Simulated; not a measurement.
Results of a calculation; reference values are marked as such.
Question: All-electron atom: Cn in [Rn] 5f14 6d10 7s2 (a chosen configuration; the ground configuration is not known). Level of theory: Dirac Kohn-Sham, PBE, spin-unpolarised, spherical densities, finite nucleus; Fermi nuclear charge, rms radius 6.07 fm (estimated from 0.836 A^(1/3) + 0.57 fm) (a radial shooting solver on a logarithmic mesh with Libxc functionals). Some entries of the table are withheld. Estimate them.

orbital,occ.,eigenvalue (eV),<r^2> (bohr^2),r(max) (bohr)
1s1/2,2,-191334.8,0.0001411,0.005281
2s1/2,2,-38862.67,0.002001,0.03464
2p1/2,2,-37902.27,0.001285,0.02255
2p3/2,4,-27061.68,0.002433,0.03458
3s1/2,2,-10401.66,0.01324,0.09979
3p1/2,2,-9921.243,0.01153,(1)
3p3/2,4,-7301.993,0.01750,(2)
3d3/2,4,-6537.998,(3),0.08610
3d5/2,6,-6090.332,(4),0.09178
4s1/2,2,-2962.770,0.05958,0.2211
4p1/2,2,(5),0.05769,0.2152
4p3/2,4,(6),0.08175,0.2578
4d3/2,4,-1608.947,0.07759,0.2438
4d5/2,6,-1488.501,0.08442,0.2547
4f5/2,6,-1001.313,0.07232,0.2082
4f7/2,8,-965.9063,0.07532,0.2128
5s1/2,2,-762.5407,0.2308,0.4407
5p1/2,2,-656.3185,0.2391,(7)
5p3/2,4,-443.3722,0.3355,(8)
5d3/2,4,(9),0.3790,0.5421
5d5/2,6,(10),0.4132,0.5647
6s1/2,2,-134.4054,0.9656,(11)
6p1/2,2,-96.2685,1.106,0.9184
5f5/2,6,-75.1005,0.5751,0.6082
5f7/2,8,-68.7861,0.6036,0.6206
6p3/2,4,-52.4716,1.704,1.114
6d3/2,4,-10.1537,3.240,1.347
7s1/2,2,-9.3245,6.904,2.076
6d5/2,6,-6.9807,3.940,1.435

Answer: 
(1) 3p1/2 r(max) (bohr): 0.09065
(2) 3p3/2 r(max) (bohr): 0.1139
(3) 3d3/2 <r^2> (bohr^2): 0.01281
(4) 3d5/2 <r^2> (bohr^2): 0.01432
(5) 4p1/2 eigenvalue (eV): -2725.714
(6) 4p3/2 eigenvalue (eV): -1980.188
(7) 5p1/2 r(max) (bohr): 0.4444
(8) 5p3/2 r(max) (bohr): 0.5245
(9) 5d3/2 eigenvalue (eV): -288.0240
(10) 5d5/2 eigenvalue (eV): -257.8738
(11) 6s1/2 r(max) (bohr): 0.8750

The run behind this took 0.27 s (wall time) on one thread (processor not recorded).
